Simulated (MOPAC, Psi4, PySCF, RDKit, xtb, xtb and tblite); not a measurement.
Two geometries of SMILES C#CCCSC, relaxed at GFN2-xTB with one dihedral held; other torsions can differ between them too.

Structure A

```
14

C     -3.2991    -0.0347    -0.4027
C     -2.1861     0.2078    -0.0360
C     -0.8252     0.4521     0.3950
C      0.0074    -0.8367     0.4143
S      1.0737    -1.0165    -1.0532
C     -0.1887    -1.4048    -2.2976
H     -4.2817    -0.2277    -0.7144
H     -0.3553     1.1870    -0.2643
H     -0.8579     0.8790     1.4021
H      0.7049    -0.8297     1.2512
H     -0.6246    -1.7219     0.4850
H      0.3265    -1.5040    -3.2471
H     -0.9157    -0.5996    -2.3454
H     -0.6749    -2.3408    -2.0361
```

Structure B

```
14

C     -3.2615    -0.0630    -0.4435
C     -2.1679     0.1913    -0.0302
C     -0.8298     0.4635     0.4537
C      0.0129    -0.8097     0.4245
S      1.7136    -0.5390     1.0221
C      2.4317     0.2888    -0.4254
H     -4.2268    -0.2695    -0.7977
H     -0.3755     1.2328    -0.1777
H     -0.8809     0.8449     1.4771
H     -0.4105    -1.5615     1.0900
H      0.0728    -1.2217    -0.5837
H      3.4906     0.4057    -0.2205
H      1.9767     1.2650    -0.5666
H      2.2898    -0.3335    -1.3048
```

Which is lower in energy at the level B3LYP-D3(BJ)/def2-TZVP // GFN2-xTB in Psi4, and by how much?

B is lower, by 1.85 kcal/mol (dihedral C2–C3–C4–S5: 100° in A, 180° in B).

E(B) − E(A) in kcal/mol at the other levels, on the same two geometries: GFN2-xTB (xtb and tblite) -0.59; MMFF94 // GFN2-xTB (RDKit) -2.00; B3LYP/def2-TZVP // GFN2-xTB (Psi4) -2.62; PBE/def2-TZVP // GFN2-xTB (Psi4) -2.26; PBE-D3(BJ)/def2-TZVP // GFN2-xTB (Psi4) -1.80; UFF // GFN2-xTB (RDKit) -2.62; PM3, restricted, heats of formation // GFN2-xTB (MOPAC) -1.26; PM7, restricted, heats of formation // GFN2-xTB (MOPAC) -0.39; GFN1-xTB // GFN2-xTB (xtb) -0.80; restricted B3LYP/6-31G*, spherical d, density fitting // GFN2-xTB (PySCF) -2.48; restricted LDA (SVWN5)/6-31G*, spherical d, density fitting // GFN2-xTB (PySCF) -1.64; restricted Hartree-Fock/LANL2DZ, with its core potentials past Ne // GFN2-xTB (PySCF) -3.29; restricted Hartree-Fock/STO-3G // GFN2-xTB (PySCF) -2.45.
